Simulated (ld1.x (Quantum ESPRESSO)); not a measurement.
How hard is this lawrencium TM potential?

| Property | Result |
| --- | --- |
| Element | Lr |
| Generator | ld1.x (Quantum ESPRESSO) 7.5 |
| Type | norm-conserving Troullier–Martins (Kleinman–Bylander form) |
| Functional | PBE |
| Relativity | fully relativistic |
| Frozen core | [Rn] |
| Valence charge | 17 |
| Reference configuration | 5f14 6d0 7s2 7p0 (charge +1) |
| Partial waves | 7p (bound, empty): rc 3.30 bohr; 6d (bound, empty): rc 3.45 bohr; 5f (bound): rc 0.80 bohr; 7s (bound): rc 2.60 bohr |
| Local potential | the s channel |
| Core correction | a·sin(br)/r model core inside 0.80 bohr |

Open shells are filled in proportion to 2j + 1 (rel_dist='average').

The pseudo-atom Hamiltonian at the reference potential is diagonalised in spherical Bessel functions j_l(qr) that vanish at 20 bohr, with q² up to the cutoff. All-electron valence levels (Ry): 7p1/2 -0.5265, 7p3/2 -0.4126, 6d3/2 -0.6307, 6d5/2 -0.5658, 5f5/2 -1.5346, 5f7/2 -1.3397, 7s -0.8432.

Problem. How do the lowest levels (Ry) of each channel move with the cutoff, and are there ghosts?

Solution.

| cutoff (Ry) | p1/2 #1 | p3/2 #1 | p3/2 #2 | d3/2 #1 | d3/2 #2 | d5/2 #1 | d5/2 #2 | f5/2 #1 | f5/2 #2 | f7/2 #1 | f7/2 #2 | s #1 | Σ f·Δε (mRy) |
| --- | --- | --- | --- | --- | --- | --- | --- | --- | --- | --- | --- | --- | --- |
| 8 | -0.5262 | -0.4107 | -0.1284 | -0.5738 | -0.1440 | -0.5322 | -0.1380 | -0.0703 | 0.0207 | -0.0703 | 0.0206 | -0.8384 | 18947.8 |
| 15 | -0.5265 | -0.4124 | -0.1289 | -0.6298 | -0.1504 | -0.5656 | -0.1423 | -0.0703 | 0.0206 | -0.0703 | 0.0206 | -0.8429 | 18938.7 |
| 25 | -0.5265 | -0.4126 | -0.1289 | -0.6307 | -0.1504 | -0.5659 | -0.1424 | -0.0703 | 0.0206 | -0.0703 | 0.0205 | -0.8431 | 18937.9 |
| 35 | -0.5265 | -0.4126 | -0.1289 | -0.6307 | -0.1504 | -0.5659 | -0.1424 | -0.0703 | 0.0205 | -0.0703 | 0.0204 | -0.8432 | 18937.1 |
| 50 | -0.5265 | -0.4126 | -0.1289 | -0.6307 | -0.1504 | -0.5659 | -0.1424 | -0.0704 | 0.0202 | -0.0705 | 0.0201 | -0.8432 | 18935.5 |
| 70 | -0.5265 | -0.4126 | -0.1289 | -0.6307 | -0.1504 | -0.5659 | -0.1424 | -0.0709 | 0.0191 | -0.0710 | 0.0188 | -0.8432 | 18928.4 |
| 100 | -0.5265 | -0.4126 | -0.1289 | -0.6307 | -0.1504 | -0.5659 | -0.1424 | -0.5063 | -0.0683 | -0.4562 | -0.0679 | -0.8432 | 13234.3 |
| 140 | -0.5265 | -0.4126 | -0.1289 | -0.6307 | -0.1504 | -0.5659 | -0.1424 | -1.2157 | -0.0694 | -1.0608 | -0.0692 | -0.8432 | 4141.0 |
| 180 | -0.5265 | -0.4126 | -0.1289 | -0.6307 | -0.1504 | -0.5659 | -0.1424 | -1.4370 | -0.0695 | -1.2513 | -0.0694 | -0.8432 | 1289.3 |
| 260 | -0.5265 | -0.4126 | -0.1289 | -0.6307 | -0.1504 | -0.5659 | -0.1424 | -1.5269 | -0.0696 | -1.3336 | -0.0694 | -0.8432 | 91.5 |
| 400 | -0.5265 | -0.4126 | -0.1289 | -0.6307 | -0.1504 | -0.5659 | -0.1424 | -1.5333 | -0.0696 | -1.3402 | -0.0694 | -0.8432 | 0.0 |

Result: no extra level below or beside the all-electron valence levels (p1/2, p3/2, d3/2, d5/2, f5/2, f7/2, s tested); 10 mRy is reached at over 300 Ry and 1 mRy at over 300 Ry.

4 of 7 tests not solved or not reliable.

The calculation behind this needed 2.7 s of wall time on one thread (processor not recorded).
